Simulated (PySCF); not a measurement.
Electrostatic solvation of a mixed set.

Computed with PySCF at PBE0/pcSseg-1, non-relativistic, each on one gas-phase PBE0-D3(BJ)/def2-SVP geometry that isn't relaxed in the solvent. The solvent is an IEF-PCM continuum (cavity from Bondi-type radii × 1.2). Specific hydrogen bonds and non-electrostatic terms are outside this model. Spin–orbit coupling is left out although an atom past zinc is present.

Question: Order them by E(solvent) − E(gas) in chloroform (ε = 4.711), most negative first (kcal/mol).
A. `[F:1][CH:2]([F:3])[CH2:4][C@H:5]1[CH2:6][SiH2:7]1` with F1–C2–C4–C5 66°, C2–C4–C5–C6 -159°
B. `[F:1][B:2]1[CH2:3][CH2:4][CH2:5][CH2:6][CH2:7]1` with F1–B2–C3–C4 159°, B2–C3–C4–C5 41°, C3–C4–C5–C6 -60°, C4–C5–C6–C7 60°
C. `[N:1]#[C:2][C@@H:3]1[CH2:4][C@:5]1([Cl:6])[CH:7]([Cl:8])[Cl:9]` with C4–C5–C7–Cl8 -154°
D. `[SiH3:1][O:2][GeH2:3][PH2:4]` with Si1–O2–Ge3–P4 11°, O2–Ge3–P4–H -177° and 89°
E. `[F:1][C@@H:2]1[CH2:3][CH2:4][SiH2:5][C@@H:6]1[F:7]` with F1–C2–C3–C4 -63°, C2–C3–C4–Si5 -31°, C3–C4–Si5–C6 4°, C4–Si5–C6–F7 146°
F. `[CH3:1]/[N:2]=[CH:3]\[SiH2:4][C:5]([CH3:6])([CH3:7])[CH3:8]` with N2–C3–Si4–C5 179°

Answer: C (-6.1), E (-3.2), F (-2.8), A (-2.5), D (-1.8), B (-1.4).

```tsv
SMILES	charge	ΔE (kcal/mol)	polarisation term (kcal/mol)	HOMO shift (eV)	dipole gas (D)	dipole solvent (D)	atoms
N#C[C@@H]1C[C@]1(Cl)C(Cl)Cl	0	-6.1	-7.0	+0.16	3.33	4.11	13
F[C@@H]1CC[SiH2][C@@H]1F	0	-3.2	-3.7	+0.11	3.07	3.69	15
C/N=C\[SiH2]C(C)(C)C	0	-2.8	-3.1	-0.09	1.51	1.84	23
FC(F)C[C@H]1C[SiH2]1	0	-2.5	-2.7	+0.17	2.07	2.36	15
[SiH3][O][GeH2][PH2]	0	-1.8	-2.0	+0.14	1.61	2.01	11
FB1CCCCC1	0	-1.4	-1.5	+0.11	1.39	1.59	17
```

Over the 6 neutral species the correlation coefficient of ΔE with the squared gas-phase dipole is -0.86. The polarisation term is half the interaction of the solute with the induced surface charges.

Time and hardware: 12 timed runs behind this (PBE0/pcSseg-1 NMR shielding; inputs of 11 to 23 atoms) took 14 to 76 s of wall time each (median 31 s), on one thread of Arm Neoverse N1 or Intel Xeon Platinum 8581C (where recorded). Some hosts were shared with other jobs.
